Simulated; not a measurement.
Input (CCSD(T)/cc-pVTZ):

Input:
```yaml
crystal:
  periodic: [false, false, false]
  atoms:
    - {symbol: B, position_ang: [-0.21756151, -0.02968215, -0.05443514]}
    - {symbol: H, position_ang: [0.43587359, -0.51872381, 0.89116301]}
    - {symbol: H, position_ang: [0.65193396, 0.66713454, -0.61898733]}
basis:
  gaussian:
    orbitals: cc-pVTZ
total_charge: -1
magnetization: {spin_polarized: false}
correlation: {method: ccsd_t, electrons: outside_noble_gas}
```

Output:

```
WARN dft: RAYON_NUM_THREADS=1 ignored (pool sized by the plan → 1); use --threads N
Functional definition: HF
integrals: 0.02 GiB planned
327 factors; integrals over basis functions are off by at most 6.9e-4 eV
mean field: 0.07 GiB planned
mean field evaluation 1: about -698.8158 eV, gradient 1.2e1 eV
mean field evaluation 2: about -698.8155 eV, gradient 1.2e1 eV
mean field evaluation 4: about -699.6069 eV, gradient 1.2e0 eV
mean field evaluation 8: about -699.6229 eV, gradient 3.3e-3 eV
mean field evaluation 16: about -699.6238 eV, gradient 2.8e-1 eV
mean field evaluation 32: about -696.0651 eV, gradient 3.2e-1 eV
mean field -699.62288830 eV, -25.7106669237 hartree, gradient 1.9e-6 eV, S^2 0.000000; 0 other end points of the search recorded, 0 dependent functions left out; unrestricted orbitals would lower it
1 core orbitals not correlated
reference -699.62288830 eV, -25.7106669237 hartree; 3, 3 occupied and 54, 54 virtual orbitals, 327 factors
second order -3.21884992 eV of doubles, -0.00000000 eV of singles
coupled cluster: 0.08 GiB planned
cycle   1  -3.66546844 eV  change   -4.5e-1 eV  update   5.8e-2
cycle   2  -3.85187106 eV  change   -1.9e-1 eV  update   2.6e-2
cycle   3  -3.87741093 eV  change   -2.6e-2 eV  update   1.2e-2
cycle   4  -3.88054750 eV  change   -3.1e-3 eV  update   5.8e-3
cycle   5  -3.88059898 eV  change   -5.1e-5 eV  update   1.9e-3
cycle   6  -3.88116899 eV  change   -5.7e-4 eV  update   6.0e-4
cycle   7  -3.88120600 eV  change   -3.7e-5 eV  update   1.9e-4
cycle   8  -3.88116458 eV  change    4.1e-5 eV  update   5.8e-5
cycle   9  -3.88115966 eV  change    4.9e-6 eV  update   2.0e-5
cycle  10  -3.88116759 eV  change   -7.9e-6 eV  update   5.9e-6
cycle  11  -3.88116624 eV  change    1.3e-6 eV  update   1.7e-6
perturbative correction -0.12234752 eV, -0.0044961884 hartree
Total energy: -703.62640206 eV, -25.8577933406 hartree
```
